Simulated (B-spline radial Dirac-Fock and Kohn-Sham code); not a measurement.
## Pa³⁺ 5s: cross section and angular parameters

System: protactinium as Pa³⁺ in the configuration [Rn] 5f2; threshold 328.9 eV (orbital energy of the model). These are calculated numbers from a radial atomic solver; the model is Dirac-Hartree-Slater photoionisation with a Latter tail; cross sections with all multipoles, angular parameters from the dipole term and its interference with E2.

For linearly polarised light dσ/dΩ = σ/(4π) [1 + β P₂(cos θ) + (δ + γ cos²θ) sin θ cos φ], with θ from the polarisation vector and φ the angle between the beam and the projection of the electron momentum on the plane normal to the polarisation.

```tsv
hν (eV)	σ (kb)	β	γ
392	44.6	0.867	0.163
647	28.8	1.377	0.492
663	?	?	?
703	26.2	1.424	0.527
836	21.3	1.502	0.582
927	18.7	1.540	0.605
1000	17.0	1.566	0.618
1190	13.5	1.618	0.641
1253.6	12.6	1.632	0.645
2000	6.26	1.717	0.610
2400	4.74	1.742	0.565
2600	4.19	1.752	0.542
2960	3.42	1.768	0.497
2984.4	3.37	1.769	0.494
3860	2.21	1.794	0.379
5414.7	1.25	1.821	0.194
7100	0.775	1.837	0.040
9251.7	0.479	1.851	-0.094
10300	0.392	1.855	-0.136
12600	0.268	1.863	-0.189
```

Question: Give the values at 663 eV.

Answer: σ = 28.0 kb, β = 1.392, γ = 0.503.
